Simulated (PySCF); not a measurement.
(Z)-3-methyl-2-hexene, C₇H₁₄.
SMILES with atom numbers: `[CH3:1]/[CH:2]=[C:3](/[CH3:4])[CH2:5][CH2:6][CH3:7]` (hydrogens: H8, H9, H10 on C1; H11 on C2; H12, H13, H14 on C4; H15, H16 on C5; H17, H18 on C6; H19, H20, H21 on C7)

Theory: PBE0-D3(BJ)/def2-SVP geometry optimisation, gas phase (PySCF).

Problem. List the bond lengths, angles and torsions at this level.

Solution. 
```
                  bond  length (Å)   order
                 C1–C2       1.493  single
                 C2=C3       1.343  double
                 C3–C4       1.501  single
                 C3–C5       1.508  single
                 C5–C6       1.530  single
                 C6–C7       1.520  single
  C1–H8, C1–H9, C1–H10       1.102  single
                C2–H11       1.098  single
C4–H12, C4–H13, C4–H14       1.102  single
        C5–H15, C5–H16       1.103  single
        C6–H17, C6–H18       1.104  single
C7–H19, C7–H20, C7–H21       1.102  single
```

Bonds in one row agree within 0.01 Å and their mean is given. Orders are formal, as drawn. A selection of angles:
```
     angle  degrees
  C2–C1–H8    110.9
 C2–C1–H10    112.9
  H8–C1–H9    106.3
 H8–C1–H10    107.5
  C1–C2–C3    127.3
 C1–C2–H11    115.4
 C3–C2–H11    117.2
  C2–C3–C4    121.1
  C2–C3–C5    123.5
  C4–C3–C5    115.4
 C3–C4–H12    112.0
H12–C4–H13    108.2
H13–C4–H14    106.4
  C3–C5–C6    113.1
 C3–C5–H15    110.8
 C3–C5–H16    109.0
 C6–C5–H15    108.9
H15–C5–H16    105.9
  C5–C6–C7    113.2
 C5–C6–H17    108.7
 C7–C6–H17    110.1
H17–C6–H18    105.7
 C6–C7–H19    111.2
H19–C7–H20    107.3
```

Torsions: C1–C2–C3–C4 -179° (antiperiplanar); C2–C3–C5–C6 -91° (anticlinal); C3–C5–C6–C7 -177° (antiperiplanar). The mirror-image conformer, all signs reversed, is as good.

The 6 C–C bonds span 1.343 Å (C2=C3, drawn double) to 1.530 Å (C5–C6, drawn single), a spread of 0.187 Å. Of the pairs four or more bonds apart, H10···H15 is among the closest relative to their van der Waals radii: 2.07 Å, 86 % of the sum of Bondi's values.

Point group: C1 (no symmetry element, even within 0.4 Å). Not checked by PBE0-D3(BJ)/def2-SVP frequencies. One conformer, not necessarily the lowest.

Hardware: an Arm Neoverse V1 with one thread, shared host. Cost: 1.7 min wall, 0.85 GiB resident at most. This is the geometry optimisation.
